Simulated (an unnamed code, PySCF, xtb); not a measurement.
Gas-phase reaction 2 R1 + 3 R2 → 9 P1, each structure at its B3LYP-D3(BJ)/def2-SVP stationary point, reached from a drawn start (curvature not checked).
R1, O9W3 (SMILES [O][W]1([O])[O][W]([O])([O])[O][W]([O])([O])[O]1) (charge 0, multiplicity 1):
| atom | x (Å) | y (Å) | z (Å) |
|---|---|---|---|
| W | -1.7061 | 1.1466 | -0.1339 |
| W | 0.2103 | -1.3583 | 1.5343 |
| W | 1.4956 | 0.2115 | -1.4006 |
| O | -1.9461 | 2.6802 | 0.5813 |
| O | -3.1327 | 0.7333 | -0.9798 |
| O | -0.2799 | -2.9954 | 1.5044 |
| O | 0.9069 | -1.0472 | 3.0637 |
| O | 1.6338 | -0.6580 | -2.8656 |
| O | 2.8193 | 1.2884 | -1.3030 |
| O | -1.2496 | -0.1769 | 1.1698 |
| O | 1.4246 | -0.9587 | 0.1111 |
| O | -0.1759 | 1.1345 | -1.2820 |
R2: F6W (SMILES [F][W]([F])([F])([F])([F])[F]), charge 0, multiplicity 1.
P1, F2O2W (SMILES [O][W]([O])([F])[F]) (charge 0, multiplicity 1, Z-matrix in Å and degrees):
```
W
O 1 1.7037
O 1 1.7037 2 106.06
F 1 1.8665 2 108.80 3 -116.90
F 1 1.8665 2 108.80 3 116.89
```

P less R. No zero-point or thermal terms; singlets are restricted closed shells; no spin–orbit coupling. The spin states of the d-block species are the ones drawn and need not be the lowest.

Correlated levels freeze the cores.

The values were computed with the unnamed code; PySCF for M06-2X and the D3/D4 terms; xtb for the GFN methods. All values are computed, each at the level named. Elements past Kr take the def2 small-core potentials, without spin–orbit coupling.

```csv
level,reaction energy (kJ/mol)
GFN2-xTB,1242.5
SVWN5/def2-TZVPP,496.5
BLYP-D4/def2-TZVPP,235.2
r2SCAN-D4/def2-TZVPP,335.9
PBE0-D3(BJ)/def2-TZVPP,276.6
M06-2X/def2-TZVPP,284.7
MP2/def2-TZVPP,…
CCSD/def2-SVP,…
CCSD(T)/def2-SVP,…
```

Question: Complete the blanks.

Answer: 
- MP2/def2-TZVPP, reaction energy (kJ/mol): 41.0
- CCSD/def2-SVP, reaction energy (kJ/mol): 174.1
- CCSD(T)/def2-SVP, reaction energy (kJ/mol): 176.8
